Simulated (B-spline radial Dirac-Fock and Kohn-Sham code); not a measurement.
**Radiative decay of the 1s hole in Rn⁷⁺**

System: radon as Rn⁷⁺, 1s2 2s2 2p6 3s2 3p6 3d10 4s2 4p6 4d10 4f14 5s2 5p6 5d10 6s1.

Input file task.json (cfg lists n, l and occupation; rrms is the nuclear radius in fm):

```json
{"items": [{
  "Z": 86,
  "q": 7,
  "cfg": [[1, 0, 2], [2, 0, 2], [2, 1, 6], [3, 0, 2], [3, 1, 6], [3, 2, 10], [4, 0, 2], [4, 1, 6], [4, 2, 10], [4, 3, 14], [5, 0, 2], [5, 1, 6], [5, 2, 10], [6, 0, 1]],
  "A": 222,
  "rrms": 5.6915,
  "do": ["binding", "quiet", "decay"],
  "holes": ["K", "L1", "L2", "L3", "M1", "M2", "M3", "M4", "M5", "N1", "N2", "N3", "N4", "N5", "N6", "N7"]
}]}
```

Command: `python xray_run.py task.json out`

The computed values come from a B-spline atomic structure program: independent-particle radiative and Coulomb Auger rates from relativistic LDA hole-state orbitals, with Dirac-Fock energies.

```csv
line,multipole,energy (eV),rate (s⁻¹),share (%)
K-L1,M1,80337.8,7.32e+13,0.0698
Kα2 (K-L2),E1,81062.5,3.10e+16,29.6
Kα1 (K-L3),E1,83781.5,5.13e+16,48.9
K-M1,M1,93910.3,2.32e+13,0.0222
Kβ3 (K-M2),E1,94235.6,5.72e+15,5.45
Kβ1 (K-M3),E1,94856.6,1.12e+16,10.7
Kβ5'' (K-M4),E2,95378.6,1.76e+14,0.167
Kβ5' (K-M5),E2,95506.6,2.08e+14,0.198
Kβ2'' (K-N2),E1,97439.1,1.39e+15,1.33
Kβ2' (K-N3),E1,97596.5,2.79e+15,2.66
K-N4,E2,97828.8,4.88e+13,0.0465
K-N5,E2,97858.1,5.78e+13,0.0551
K-O2,E1,98234.0,3.04e+14,0.290
K-O3,E1,98266.9,6.03e+14,0.575
```

The listed lines hold 100.0 % of the radiative rate. The radiative width is 69.1 eV in the length form and 70.6 eV in the velocity form; the two differ because the transition energies are not eigenvalue differences of the potential that gave the orbitals. Kα2/Kα1 is 0.605 and Kβ/Kα is 0.274.
